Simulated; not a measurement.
All-electron atom: Ar4+ in [Ne] 3s2 3p2. Method: scalar-relativistic Kohn-Sham, PW91, spin-unpolarised, spherical densities, finite nucleus; Fermi nuclear charge, rms radius 3.4274 fm; computed with a radial shooting solver on a logarithmic mesh with Libxc functionals.

Normalised radial functions P(r) = r R(r), r in bohr:

| r | 4s |
|---|---|
| 0.005305 | 0.0393 |
| 0.007788 | 0.0549 |
| 0.01143 | 0.0750 |
| 0.01679 | 0.0990 |
| 0.02445 | 0.1233 |
| 0.0359 | 0.1415 |
| 0.0527 | 0.1390 |
| 0.07737 | 0.0962 |
| 0.1136 | -0.0025 |
| 0.1668 | -0.1429 |
| 0.2448 | -0.2510 |
| 0.3595 | -0.2029 |
| 0.5278 | 0.0621 |
| 0.7748 | 0.3703 |
| 1.138 | 0.3335 |
| 1.657 | -0.1921 |
| 2.432 | -0.6891 |
| 3.571 | -0.5303 |
| 5.243 | -0.1374 |
| 7.697 | -0.0101 |

4s (empty): eigenvalue -31.340 eV, 3 radial nodes at r = 0.113, 0.491, 1.48 bohr, <r> = 2.80 bohr, 90 % of the charge inside 3.96 bohr.

Run time: the calculation behind this took 0.08 s on one thread (processor not recorded).
